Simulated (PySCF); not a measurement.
Ranking problems on computed properties.

Species are written as SMILES; each is one conformer at its optimised geometry, gas phase, non-relativistic unless stated; the electronic structure was computed with PySCF and density fitting.

The conformers computed, where there is a choice (atom-mapped SMILES and torsion angles):
- `[F:1]/[CH:2]=[CH:3]\[SiH2:4][CH2:5][S:6][SiH3:7]`: C2–C3–Si4–C5 167°, C3–Si4–C5–S6 179°, Si4–C5–S6–Si7 179°
- `[CH3:1]/[C:2]([CH2:3][SH:4])=[N:5]\[SiH3:6]`: C1–C2–C3–S4 77°, H–S4–C3–C2 60°
- `[SH:1][SiH2:2][CH2:3][CH:4]1[CH2:5][CH2:6]1`: S1–Si2–C3–C4 180°, Si2–C3–C4–C5 -150°, H–S1–Si2–C3 35°
- `[O:1]=[C:2]([CH2:3][CH:4]([F:5])[F:6])[O:7][SiH3:8]`: O1–C2–C3–C4 -28°, C2–C3–C4–F5 -80°, O1–C2–O7–Si8 1°
- `[CH3:1][Si:2]([CH3:3])([CH3:4])[P:5]([F:6])[F:7]`: C1–Si2–P5–F6 -73°
- `[CH2:1]=[CH:2][Si@@:3]([CH3:4])([F:5])[S:6][SiH3:7]`: C1–C2–Si3–C4 97°, C2–Si3–S6–Si7 -65°
- `[CH3:1][S:2][CH2:3][PH2:4]=[S:5]`: C1–S2–C3–P4 -75°, S2–C3–P4–S5 141°
- `[F:1][C:2]1=[C:3]([C:4]([F:5])([F:6])[F:7])[C@H:8]1[F:9]`: C2–C3–C4–F5 -4°
- `[F:1][C@:2]1([CH2:3][SiH3:4])[SiH2:5][CH2:6][S:7]1`: F1–C2–C3–Si4 -55°

Problem. Rank by electronic spatial extent ⟨r²⟩ about the centre of nuclear charge, highest first (CAM-B3LYP/def2-SVPD at GFN2-xTB geometries).
A. `C/C=C1C=C\1Cl`
B. `C1CC1C[SiH2]S`
C. `C[Si](C)(C)P(F)F`
D. `C(F)(CC(=O)O[SiH3])F`
E. `C=C[Si@@](C)(F)S[SiH3]`
F. `c1(C#C)csc(C#C)p1`
G. `C/C(CS)=N\[SiH3]`
H. `F/C=C\[SiH2]CS[SiH3]`

Solution. H (2498 bohr²), F (1662 bohr²), D (1583 bohr²), E (1459 bohr²), B (1372 bohr²), G (1242 bohr²), C (1207 bohr²), A (959 bohr²).

Problem. By how much do the two ends of that ranking differ?

Solution. By 1539 bohr², between `F/C=C\[SiH2]CS[SiH3]` and `C/C=C1C=C\1Cl`.

Problem. Rank by dipole moment, highest first (CAM-B3LYP/def2-SVPD at GFN2-xTB geometries).
A. `C#Cc1csc(C#C)p1`
B. `CSC[PH2]=S`
C. `C/C(=N\[SiH3])CS`
D. `S[SiH2]CC1CC1`

Solution. B (3.16 D), D (2.18 D), C (1.53 D), A (1.17 D).

Problem. Rank by smallest rotational constant, lowest first (GFN2-xTB).
A. `C[Si](C)(C)P(F)F`
B. `[C@@H]1(C(=C1C(F)(F)F)F)F`
C. `N(/[SiH3])=C(\CS)C`
D. `O=C(CC(F)F)O[SiH3]`
E. `F[C@]1(C[SiH3])[SiH2]CS1`

Solution. D (0.686 GHz), E (0.850 GHz), B (0.902 GHz), C (0.958 GHz), A (1.151 GHz).

Problem. Rank by lowest singlet excitation, lowest first (TDDFT CAM-B3LYP/def2-SVPD at GFN2-xTB geometries).
A. `C=C[Si@@](C)(F)S[SiH3]`
B. `C[Si](C)(C)P(F)F`
C. `c1(pc(sc1)C#C)C#C`
D. `CSC[PH2]=S`
E. `C(=O)(O[SiH3])CC(F)F`
F. `F/C=C\[SiH2]CS[SiH3]`

Solution. C (4.18 eV), B (4.39 eV), D (5.43 eV), F (5.61 eV), E (5.95 eV), A (6.06 eV).

Problem. By how much do the two ends of that ranking differ?

Solution. By 1.88 eV, between `C=C[Si@@](C)(F)S[SiH3]` and `C#Cc1csc(C#C)p1`.

Problem. Rank by static isotropic polarisability, lowest first (CAM-B3LYP/def2-SVPD at GFN2-xTB geometries).
A. `C[Si](C)(C)P(F)F`
B. `O=C(CC(F)F)O[SiH3]`
C. `CSC[PH2]=S`
D. `C=C[Si@@](C)(F)S[SiH3]`
E. `C#Cc1csc(C#C)p1`

Solution. B (68.9 au), A (89.7 au), C (93.2 au), D (106.7 au), E (129.7 au).

Problem. By how much do the two ends of that ranking differ?

Solution. By 60.8 au, between `C#Cc1csc(C#C)p1` and `O=C(CC(F)F)O[SiH3]`.

Problem. Rank by lowest triplet excitation (Tamm–Dancoff), highest first (TDA CAM-B3LYP/def2-SVPD at GFN2-xTB geometries).
A. `C[Si](C)(C)P(F)F`
B. `CSC[PH2]=S`
C. `C1(=CC/1=C\C)Cl`
D. `C/C(CS)=N\[SiH3]`

Solution. B (4.94 eV), D (3.75 eV), A (3.58 eV), C (3.29 eV).

Problem. Give the two extremes of that set in kJ/mol.

Solution. `C/C=C1C=C\1Cl`: 317 kJ/mol; `CSC[PH2]=S`: 476 kJ/mol.

Wall-clock times: TDDFT B3LYP/def2-SVPD (2 runs, 10 to 16 atoms), 56 to 68 s each; TDDFT CAM-B3LYP/def2-SVPD (9 runs, 11 to 16 atoms), 18 s to 1.9 min each. They ran on one thread of various Arm Neoverse and Intel Xeon processors (where recorded). The times give a sense of scale, and aren't a controlled comparison. Some hosts were shared with other jobs.
